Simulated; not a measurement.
H4GeO4, charge -1, doublet, geometry from GFN2-xTB (a state made from the parent by changing its charge; the spin is typed, not shown lowest) (a gas-phase anion, which may not be bound at this level); the program with HF/STO-3G.

Starting point, a job that works:

The program was given this input:
Input:
```yaml
crystal:
  periodic: [false, false, false]
  atoms:
    - {symbol: O, position_ang: [0.48967851, 1.35799753, -0.98453359]}
    - {symbol: Ge, position_ang: [0.09061734, -0.24082060, -0.04391532]}
    - {symbol: O, position_ang: [-1.12653518, 0.33448439, 1.29316952]}
    - {symbol: O, position_ang: [-1.42526134, -0.85147881, -1.34349784]}
    - {symbol: O, position_ang: [1.78408963, -0.10212726, 1.16960110]}
    - {symbol: H, position_ang: [-0.20776662, 1.41946446, -1.63101439]}
    - {symbol: H, position_ang: [-0.56105738, 0.62372796, 2.00360483]}
    - {symbol: H, position_ang: [-2.17725180, -0.82672429, -0.75779832]}
    - {symbol: H, position_ang: [2.27054805, 0.57878436, 0.71258474]}
basis:
  gaussian:
    orbitals: STO-3G
hamiltonian:
  xc: hf
total_charge: -1
magnetization: {spin_polarized: true, initial_magnetization: 1}
```

It converges to -2349.23663 Eh.

Edit:
```diff
 magnetization: {spin_polarized: true, initial_magnetization: 1}
+accuracy: tight
```

Question: What happens when this is run?

Answer: accuracy has a value that isn't offered. The program stops before any SCF cycle: `Error: YAML parse error: error: line 20 column 1: unknown variant 'tight', expected one of low, medium, high`.

Edit:
Input:
```diff
   atoms:
-    - {symbol: O, position_ang: [0.48967851, 1.35799753, -0.98453359]}
-    - {symbol: Ge, position_ang: [0.09061734, -0.24082060, -0.04391532]}
-    - {symbol: O, position_ang: [-1.12653518, 0.33448439, 1.29316952]}
-    - {symbol: O, position_ang: [-1.42526134, -0.85147881, -1.34349784]}
-    - {symbol: O, position_ang: [1.78408963, -0.10212726, 1.16960110]}
-    - {symbol: H, position_ang: [-0.20776662, 1.41946446, -1.63101439]}
-    - {symbol: H, position_ang: [-0.56105738, 0.62372796, 2.00360483]}
-    - {symbol: H, position_ang: [-2.17725180, -0.82672429, -0.75779832]}
-    - {symbol: H, position_ang: [2.27054805, 0.57878436, 0.71258474]}
+    - {symbol: O, position_ang: [0.92535827, 2.56624341, -1.86049885]}
+    - {symbol: Ge, position_ang: [0.17124195, -0.45508498, -0.08298793]}
+    - {symbol: O, position_ang: [-2.12884296, 0.63208389, 2.44373623]}
+    - {symbol: O, position_ang: [-2.69335359, -1.60906175, -2.53884297]}
+    - {symbol: O, position_ang: [3.37144078, -0.19299255, 2.21022575]}
+    - {symbol: H, position_ang: [-0.39262201, 2.68239907, -3.08217050]}
+    - {symbol: H, position_ang: [-1.06024479, 1.17867502, 3.78626439]}
+    - {symbol: H, position_ang: [-4.11440961, -1.56228249, -1.43203128]}
+    - {symbol: H, position_ang: [4.29071397, 1.09374393, 1.34659000]}
 basis:
```

Question: What does the program do after this edit?

Answer: Coordinates in bohr were typed under position_ang. The run ends without an error, but with the wrong result: -2348.55760 Eh against -2349.23663 Eh for the correct input (426.1 kcal/mol). Signs: <S^2> 7.26 in place of 0.83.

Edit:
```diff
   xc: hf
-total_charge: -1
+total_charge: -1.5
 magnetization: {spin_polarized: true, initial_magnetization: 1}
```

Question: Predict the outcome of the edited job.

Answer: The charge isn't a whole number. The program stops before any SCF cycle: `Error: invalid value for 'total_charge': a molecule in open space takes a whole number`.

Edit:
```diff
   atoms:
-    - {symbol: O, position_ang: [0.48967851, 1.35799753, -0.98453359]}
+    - {symbol: O, position: [0.48967851, 1.35799753, -0.98453359]}
```

Question: What does the program do after this edit?

Answer: position was typed without its unit. The program stops before any SCF cycle: `Error: invalid value for 'crystal.atoms': an atom of a molecule in open space has symbol and position_ang alone`.
